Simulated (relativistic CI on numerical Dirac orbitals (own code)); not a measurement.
# Level scheme of Rf⁴⁰⁺

Method of calculation: Dirac-Coulomb-Breit CI, separate exchange-only KLI orbitals for each configuration, a model potential for QED, unscaled Slater integrals (own radial code, finite nucleus).

Configuration list (outside the closed core [Kr] 4d10): 4f¹⁴5s²5p², 4f¹⁴5s5p³, 4f¹⁴5s²5p5d, 4f¹⁴5p⁴, 4f¹⁴5s²5d², 4f¹⁴5s²5p5f, 4f¹⁴5s5p²5d, 4f¹⁴5s²5p5g, 4f¹⁴5s5p²5f, 4f¹⁴5s²5f², 4f¹⁴5p²5d², 4f¹²5s²5p⁴, 4f¹⁴5p³5d, 4f¹⁴5s²5d5f, 4f¹⁴5s5p²5g, 4f¹³5s²5p³. Levels of other configurations are missing.

| No. | Configuration | Term | J | E (eV) | % | Next component (%) | jj configuration (%) |
| --- | --- | --- | --- | --- | --- | --- | --- |
| 41 | 5s5p²(3P)<4P>5d | ⁵D | 1 | 546.786 | 52 | 22 ⁵F | 5s 5p1/2 5p3/2 5d3/2 (98) |
| 42 | 5s5p²(3P)<4P>5d | ⁵F | 2 | 547.113 | 43 | 22 ³F | 5s 5p1/2 5p3/2 5d3/2 (96) |
| 43 | 4f¹³5p³(2P°) | ³D | 1 | 549.315 | 60 | 23 ⁵F | 4f5/2^5 4f7/2^8 5p3/2 (98) |
| 44 | 5s5p²(3P)<4P>5d | ⁵F | 3 | 549.665 | 42 | 34 ³F | 5s 5p1/2 5p3/2 5d3/2 (93) |
| 45 | 4f¹³5p³(2P°) | ³G | 4 | 551.445 | 25 | 23 ¹G | 4f5/2^5 4f7/2^8 5p3/2 (95) |
| 46 | 4f¹³5p³(2P°) | ³F | 2 | 552.919 | 47 | 19 ⁵F | 4f5/2^5 4f7/2^8 5p3/2 (98) |
| 47 | 4f¹³5p³(2P°) | ³F | 3 | 554.465 | 32 | 29 ³G | 4f5/2^5 4f7/2^8 5p3/2 (96) |
| 48 | 5s5p²(1D)<2D>5d | ³G | 4 | 557.084 | 29 | 27 ³F | 5s 5p1/2 5p3/2 5d3/2 (88) |
| 49 | 5s5p²(3P)<2P>5d | ³F | 2 | 562.271 | 64 | 12 ³P | 5s 5p1/2 5p3/2 5d3/2 (92) |
| 50 | 5s5p²(3P)<4P>5d | ³D | 3 | 564.188 | 32 | 16 ⁵P | 5s 5p1/2 5p3/2 5d3/2 (92) |
| 51 | 5s5p²(1D)<2D>5d | ³P | 1 | 565.005 | 22 | 18 ⁵P | 5s 5p1/2 5p3/2 5d3/2 (97) |
| 52 | 5s5p²(1D)<2D>5d | ³D | 2 | 565.494 | 31 | 22 ³P | 5s 5p1/2 5p3/2 5d3/2 (94) |
| 53 | 5s5p²(3P)<2P>5d | ³D | 1 | 567.195 | 37 | 19 ⁵P | 5s 5p1/2 5p3/2 5d3/2 (96) |
| 54 | 5s5p²(1D)<2D>5d | ³G | 3 | 568.108 | 41 | 22 ³F | 5s 5p1/2 5p3/2 5d3/2 (94) |
| 55 | 5s5p²(3P)<4P>5d | ⁵D | 4 | 573.487 | 47 | 34 ⁵F | 5s 5p1/2 5p3/2 5d5/2 (99) |
| 56 | 5s5p²(1D)<2D>5d | ³D | 1 | 575.945 | 48 | 21 ³P | 5s 5p1/2 5p3/2 5d3/2 (90) |
| 57 | 5s5p²(1D)<2D>5d | ³P | 0 | 579.356 | 76 | 15 ¹S | 5s 5p1/2 5p3/2 5d3/2 (89) |
| 58 | 5s5p²(3P)<2P>5d | ³F | 2 | 579.760 | 34 | 20 ¹D | 5s 5p1/2 5p3/2 5d3/2 (88) |
| 59 | 5s5p³(2P°) | ³P° | 2 | 580.935 | 50 | 18 ⁵S° | 5s 5p3/2^3 (98) |
| 60 | 5s5p²(1D)<2D>5d | ³G | 5 | 582.202 | 61 | 39 ⁵F | 5s 5p1/2 5p3/2 5d5/2 (99) |
| 61 | 5s5p²(3P)<4P>5d | ³P | 2 | 582.670 | 36 | 17 ⁵P | 5s 5p1/2 5p3/2 5d5/2 (95) |
| 62 | 5s5p²(3P)<4P>5d | ³F | 3 | 587.657 | 43 | 14 ³D | 5s 5p1/2 5p3/2 5d5/2 (95) |
| 63 | 5s5p²(1D)<2D>5d | ³D | 3 | 591.407 | 59 | 13 ³F | 5s 5p1/2 5p3/2 5d5/2 (95) |
| 64 | 5s5p²(3P)<4P>5d | ³P | 1 | 591.520 | 39 | 31 ³D | 5s 5p1/2 5p3/2 5d5/2 (87) |
| 65 | 5s5p²(1D)<2D>5d | ¹G | 4 | 592.736 | 46 | 35 ³F | 5s 5p1/2 5p3/2 5d5/2 (94) |
| 66 | 5s5p³(2P°) | ¹P° | 1 | 592.766 | 37 | 24 ³S° | 5s 5p3/2^3 (98) |
| 67 | 5s5p²(1D)<2D>5d | ¹D | 2 | 593.208 | 35 | 20 ³D | 5s 5p1/2 5p3/2 5d5/2 (91) |
| 68 | 5s5p²(3P)<2P>5d | ³D | 3 | 596.806 | 43 | 26 ³F | 5s 5p1/2 5p3/2 5d5/2 (96) |
| 69 | 5s5p²(3P)<2P>5d | ³F | 4 | 598.671 | 58 | 29 ³G | 5s 5p1/2 5p3/2 5d5/2 (94) |
| 70 | 5s5p²(3P)<4P>5d | ³D | 1 | 598.883 | 40 | 30 ¹P | 5s 5p1/2 5p3/2 5d5/2 (96) |
| 71 | 5s5p²(3P)<4P>5d | ³P | 0 | 604.290 | 50 | 41 ¹S | 5s 5p1/2 5p3/2 5d5/2 (91) |
| 72 | 5s5p²(1D)<2D>5d | ³P | 1 | 604.350 | 30 | 29 ³S | 5s 5p1/2 5p3/2 5d5/2 (97) |
| 73 | 5s5p²(3P)<2P>5d | ³D | 2 | 605.321 | 45 | 24 ¹D | 5s 5p1/2 5p3/2 5d5/2 (96) |
| 74 | 5s5p²(1D)<2D>5d | ¹F | 3 | 606.191 | 45 | 29 ³F | 5s 5p1/2 5p3/2 5d5/2 (94) |
| 75 | 5s5p²(1S)<2S>5f | ³F° | 2 | 607.391 | 43 | 34 ⁵G° | 5s 5p1/2^2 5f5/2 (99) |
| 76 | 5s5p²(1S)<2S>5f | ³F° | 3 | 607.410 | 29 | 15 ⁵G° | 5s 5p1/2^2 5f5/2 (95) |
| 77 | 5s5p²(3P)<2P>5d | ³P | 2 | 608.103 | 41 | 22 ³F | 5s 5p1/2 5p3/2 5d5/2 (93) |
| 78 | 5s5p²(1S)<2S>5f | ³F° | 4 | 616.093 | 37 | 18 ⁵D° | 5s 5p1/2^2 5f7/2 (98) |
| 79 | 5s5p²(3P)<4P>5f | ³G° | 3 | 619.519 | 25 | 24 ³F° | 5s 5p1/2^2 5f7/2 (96) |
| 80 | 4f¹⁴5s²5d² | ³F | 2 | 623.389 | 67 | 22 ¹D | 5d3/2^2 (92) |
| 81 | 4f¹⁴5s²5d² | ³P | 0 | 629.938 | 64 | 29 ¹S | 5d3/2^2 (92) |
| 82 | 4f¹⁴5s²5d² | ³F | 3 | 649.134 | 92 | 2 4f¹⁴5s5p²5d ³D | 5d3/2 5d5/2 (92) |
| 83 | 4f¹⁴5s²5d² | ¹G | 4 | 651.314 | 66 | 19 ³F | 5d3/2 5d5/2 (85) |
| 84 | 4f¹⁴5s²5d² | ³P | 2 | 652.340 | 44 | 27 ¹D | 5d3/2 5d5/2 (92) |
| 85 | 4f¹⁴5s²5d² | ³P | 1 | 653.997 | 94 | 2 4f¹⁴5s5p²5d ³P | 5d3/2 5d5/2 (94) |

Energies count from the lowest computed level; ° marks odd parity. Percentages are summed over parent terms; the parents shown are those of the largest component, closed shells are left out there, and <> holds an intermediate term. Filled j subshells are mostly left out of the jj labels.

The mean weight of the leading LS term, summed over parents, in these 45 levels is 46 %, and that of the leading jj configuration (from the same eigenvectors) 94 %, so jj coupling describes them better and the LS labels are nominal.

At this charge energies of transitions that change n are usually good to better than 1 %, and those within a shell (Δn = 0) to a few per cent.

LS names give the leading component of a level, which can be under half, so a name can repeat, a term be missing and a line seem to break the LS rules.

Run time: the run behind this needed 1.5 s of wall time on one thread (processor not recorded).
